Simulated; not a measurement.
Reactions of `C[O][Ge]([CH3])([NH2])[Cl]`.

Program: an electronic-structure code. Geometries: PBE0-D4/def2-TZVP. ΔE: electronic, gas phase. CCSD(T)/CBS adds triple-zeta CCSD(T) − MP2 to the extrapolated MP2 energy (def2 sets, frozen cores). This one scheme is used for every species. DFT in def2-TZVPP. Triplets are unrestricted, without spin–orbit coupling. For Ge outer-core shells are correlated without core-valence functions, which leaves a few kJ/mol of doubt a bond. Scalar relativity is left out up to krypton. Each species was taken in one conformer, which may not be the lowest.

```
                                                                                                    reaction  CCSD(T)/CBS(def2) (kJ/mol)
              `C[O][Ge]([CH3])([NH2])[Cl]` + `[SiH3]BN[SiH3]` → `CN([SiH3])B[SiH3]` + `C[O][GeH]([NH2])[Cl]`                          86
                                                      `C[O][Ge]([CH3])([NH2])[Cl]` → `COC` + `[NH2][Ge][Cl]`                         165
                                   `C[O][Ge]([CH3])([NH2])[Cl]` → `[CH2]` (triplet) + `C[O][GeH]([NH2])[Cl]`                           ?
                                              `C[O][Ge]([CH3])([NH2])[Cl]` → `[CH3][GeH]([NH2])[Cl]` + `C=O`                         154
                                      `C[O][Ge]([CH3])([NH2])[Cl]` + H₂O → `C[O][Ge]([CH3])([OH])[Cl]` + NH₃                           ?
                                                      `C[O][Ge]([CH3])([NH2])[Cl]` → `CCl` + `C[O][Ge][NH2]`                         194
                                   `C[O][Ge]([CH3])([NH2])[Cl]` + HCl → `[CH3][Ge]([NH2])([Cl])[Cl]` + CH₃OH                         -26
                                    `C[O][Ge]([CH3])([NH2])[Cl]` + H–F → `[CH3][Ge]([NH2])([F])[Cl]` + CH₃OH                         -23
`C[O][Ge]([CH3])([NH2])[Cl]` + `[OH][GeH2][SiH](O)O` → `CO[SiH](O)[GeH2][OH]` + `[CH3][Ge]([NH2])([OH])[Cl]`                           ?
                                      `C[O][Ge]([CH3])([NH2])[Cl]` + H–F → `C[O][Ge]([CH3])([NH2])[F]` + HCl                          10
```

(1) Fill in the missing values. (Estimate.)

Largest T1 diagnostic: 0.015, for `C=O`.

Answers

(1) Computed: `C[O][Ge]([CH3])([NH2])[Cl]` → `[CH2]` (triplet) + `C[O][GeH]([NH2])[Cl]`: +489.2 kJ/mol; `C[O][Ge]([CH3])([NH2])[Cl]` + H₂O → `C[O][Ge]([CH3])([OH])[Cl]` + NH₃: -26.3 kJ/mol; `C[O][Ge]([CH3])([NH2])[Cl]` + `[OH][GeH2][SiH](O)O` → `CO[SiH](O)[GeH2][OH]` + `[CH3][Ge]([NH2])([OH])[Cl]`: -2.4 kJ/mol.

Wall-clock times of runs on species here (2 to 15 atoms): PBE0-D4/def2-TZVPP single point (23 runs), 0.15 to 13 s each on 2 to 4 threads, plus one NVIDIA H100 GPU for 4 of the runs; CCSD(T)/def2-TZVPP single point (23 runs), 0.25 s to 7.9 min each on 2 to 4 threads, plus one NVIDIA H100 GPU for 7 of the runs; PBE0-D4/def2-TZVP relaxation (23 runs), 0.65 s to 1.7 min each on 2 to 4 threads, plus one NVIDIA H100 GPU for 7 of the runs; PBE0-D4/def2-TZVP vibrational analysis (14 runs), 0.8 s to 5 min each on 2 to 4 threads. They ran on various AMD EPYC and Arm Neoverse processors (where recorded). Some hosts and some GPUs were shared, so the times are rough. The program was a development build.
